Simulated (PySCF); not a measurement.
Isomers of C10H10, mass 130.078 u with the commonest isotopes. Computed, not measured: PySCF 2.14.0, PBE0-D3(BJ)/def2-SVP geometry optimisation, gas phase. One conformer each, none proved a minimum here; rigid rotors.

Problem. Order these by rotational constant B, largest first.
A. `CC#C[C@@H]1CC12C=CC=C2`
B. 3-methylindene (`CC1=CCc2ccccc21`)
C. `C(#CC1=CC=CC21CC2)C`
D. `[CH:1]#[C:2][CH2:3][C:4]1=[CH:5][C:6]2([CH:7]=[CH:8]1)[CH2:9][CH2:10]2` with C2–C3–C4–C5 126°
E. `[CH:1]1=[CH:2][c:3]2[cH:4][cH:5][cH:6][cH:7][c:8]2[CH2:9][CH2:10]1` with C1–C2–C3–C4 -164°, C7–C8–C9–C10 148°, C8–C9–C10–C1 47°, C2–C1–C10–C9 -30°

Solution. B (1260 MHz), E (1177 MHz), C (918.5 MHz), A (769.3 MHz), D (708.1 MHz).

Problem. Order these by dipole moment, largest first.
A. 3-methylindene, `CC1=CCc2ccccc21`
B. `CC#CC1=CC=CC12CC2`
C. `[CH:1]#[C:2][CH2:3][C:4]1=[CH:5][C:6]2([CH:7]=[CH:8]1)[CH2:9][CH2:10]2` with C2–C3–C4–C5 126°
D. `CC#C[C@@H]1CC12C=CC=C2`
E. `[CH2:1]=[CH:2][c:3]1[cH:4][cH:5][c:6]2[c:7]([cH:8]1)[CH2:9][CH2:10]2` with C1–C2–C3–C4 177°

Solution. C (1.52 D), B (1.32 D), D (1.05 D), E (0.76 D), A (0.64 D).

Problem. Order these by rotational constant A, largest first.
A. `[CH2:1]=[CH:2][c:3]1[cH:4][cH:5][c:6]2[c:7]([cH:8]1)[CH2:9][CH2:10]2` with C1–C2–C3–C4 177°
B. `CC#C[C@@H]1CC12C=CC=C2`
C. `[CH:1]#[C:2][CH2:3][C:4]1=[CH:5][C:6]2([CH:7]=[CH:8]1)[CH2:9][CH2:10]2` with C2–C3–C4–C5 126°
D. `C1=CC=C(C#CC)C21CC2`
E. 3-methylindene (`CC1=CCc2ccccc21`)

Solution. C (3877 MHz), A (3317 MHz), B (2902 MHz), E (2513 MHz), D (2460 MHz).

```
                SMILES  point group  Ia (u·Å²)  Ib (u·Å²)  Ic (u·Å²)      κ  μa (D)  μb (D)  μc (D)
     CC#CC1=CC=CC12CC2            –     205.47     550.24     713.48  -0.76    0.64    1.16    0.00
     C=Cc1ccc2c(c1)CC2      near Cs     152.37     553.47     699.33  -0.85    0.75    0.12    0.00
   C#CCC1=CC2(C=C1)CC2           C1     130.34     713.72     748.53  -0.98    1.47    0.38    0.09
CC#C[C@@H]1CC12C=CC=C2           C1     174.16     656.93     752.89  -0.91    0.96    0.36    0.23
       C1=Cc2ccccc2CC1           C1     172.62     429.21     586.19  -0.69    0.54    0.34    0.06
       CC1=CCc2ccccc21           Cs     201.09     401.20     595.99  -0.51    0.57    0.29    0.00
```

Cost: 6 timed runs behind this (PBE0-D3(BJ)/def2-SVP geometry optimisation; inputs of 20 atoms) needed 58 s to 2.5 min of wall time each (median 2 min), on one thread of Arm Neoverse N1 (where recorded). Some hosts were shared with other jobs.
